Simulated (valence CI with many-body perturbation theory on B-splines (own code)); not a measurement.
Mt28+: key properties

Method: configuration interaction combined with many-body perturbation theory (CI+MBPT): three valence electrons over a frozen Dirac-Fock core [Xe] 4f14 5d10, radial functions for each j: 7 s, 7 p, 7 d, 7 f, 4 g, 2 h, with the one-electron correlation potential Σ1, the two-electron term Σ2, the three-electron term Σ3, Breit, model QED; selected CI, second order for the rest, scaled by the run's own slope (own B-spline code, finite nucleus).

The last digits are not significant, and no measured levels were compared; by estimate large intervals hold to a few tenths of a per cent, small ones and those within an open d or f shell to about a per cent. Excitations out of the core, of the other parity, are not computed and may begin above about 150 eV (a cautious bound); beyond it only levels of the ground parity were kept, without lifetimes. The start configuration was taken from a lighter ion of the sequence.

Levels are named by their leading jj configuration (3d3/2^4 stands for four electrons in 3d with j = 3/2), which in mixed levels can hold well under half, so a name can repeat and another be missing.

Rates and lifetimes use the calculated energies. Strong lines usually hold to 10 to 20 %, long lifetimes can be off by a factor of two.

Q: What is the ground level?

A: (5f5/2^3) J=9/2, composition 63 % 5f3 4I° + 30 % 5f3 2H° + 5 % 5f3 2G°, g = 0.805.

Q: How well does LS coupling describe the low levels?

A: Among the lowest 20 levels the leading LS term, summed over configurations, holds 53 % on average. For single configurations the figures are 53 % in LS and 95 % in jj coupling. Terms mix most in the J = 9/2 level at 101540 cm⁻¹, where the leading one holds 32 %.

Q: Where does the other parity begin?

A: At (5f5/2^2 6s) J=7/2, 47968 cm⁻¹.

Q: Name the longest-lived excited levels whose lifetime is computed, and their main decay.

A: (5f5/2^3) J=5/2 at 40428 cm⁻¹ lives 212 ms, mostly by M1 to (5f5/2^3) J=3/2; (5f5/2^2 5f7/2) J=15/2 at 84880 cm⁻¹ lives 43.7 ms, mostly by M1 to (5f5/2^2 5f7/2) J=13/2; (5f5/2^2 5f7/2) J=13/2 at 71831 cm⁻¹ lives 4.68 ms, mostly by M1 to (5f5/2^2 5f7/2) J=11/2. The lifetime of (5f5/2^3) J=3/2 is too uncertain to give, and may be longer.

Q: What is the ionisation energy?

A: 737.21 eV.

Run time: the run behind this needed 81 s of wall time on one thread of Intel Xeon at 2.3 GHz. The host was shared with other jobs.
